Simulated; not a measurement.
`[BH2][Zn][S][SiH3]` + NH₃ → `[BH2][Zn][NH2]` + `[SiH3]S` at 298.15 K and 1 bar (ligand exchange at a Zn–S bond).

Gas-phase electronic energies from the program, PBE0-D4/def2-TZVP geometries. CBS: MP2 limit from def2 TZ/QZ plus the TZ coupled-cluster correction, frozen cores. This one scheme is used for every species. Scalar relativity is left out up to krypton. Each species was taken in one conformer, which may not be the lowest.

| species | CCSD(T)/CBS energy (Eh) | H − E (kJ/mol) | S (J/(mol·K)) |
| --- | --- | --- | --- |
| `[BH2][Zn][S][SiH3]` | -2493.04733 | 145.5 | 382.2 |
| NH₃ | -56.50880 | 100.5 | 192.4 |
| `[BH2][Zn][NH2]` | -1860.24610 | 132.5 | 312.9 |
| `[SiH3]S` | -689.27336 | 102.7 | 272.7 |

H − E and S are ideal-gas, rigid-rotor, harmonic terms from PBE0-D4/def2-TZVP, for one conformer and one mirror image of each species. 1 Eh = 2625.50 kJ/mol, R = 8.31446 J/(mol·K).

By hand: ΔE, ΔH, ΔS and ΔG.

ΔE = (-1860.24610) + (-689.27336) − (-2493.04733) − (-56.50880) = 0.03667 Eh = 96.3 kJ/mol. Δ(H − E) = 132.5 + 102.7 − 145.5 − 100.5 = -10.8, so ΔH = 85.5 kJ/mol. ΔS = 312.9 + 272.7 − 382.2 − 192.4 = 11.0 J/(mol·K). ΔG = 85.5 − 298.15 × (11.0)/1000 = 82.2 kJ/mol.

By hand: the equilibrium constant, and the temperature at which ΔG would vanish if ΔH and ΔS stayed fixed.

log₁₀ K = −ΔG/(RT ln 10) = -14.4. ΔG = 0 at ΔH/ΔS = 7773 K, far beyond where these terms or the molecules hold.

The number of gas molecules stays the same, so ΔS is small and ΔH decides. A doubt of 5 kJ/mol in ΔE shifts log₁₀ K by 0.9 here. Other conformers and mirror images would add mixing entropy, several J/(mol·K) or more a flexible species. These are equilibria of isolated gas molecules and say nothing of rates. Largest T1 diagnostic: 0.016 (customary marks: 0.02 for closed shells, 0.045 for open ones).

Wall-clock times of runs on species here (4 to 9 atoms): PBE0-D4/def2-TZVP relaxation (4 runs), 2.4 to 58 s each; PBE0-D4/def2-TZVP vibrational analysis (4 runs), 7.5 s to 1.9 min each. They ran on 2 to 4 threads of various AMD EPYC and Arm Neoverse processors (where recorded). Some hosts were shared, and the program was a development build.
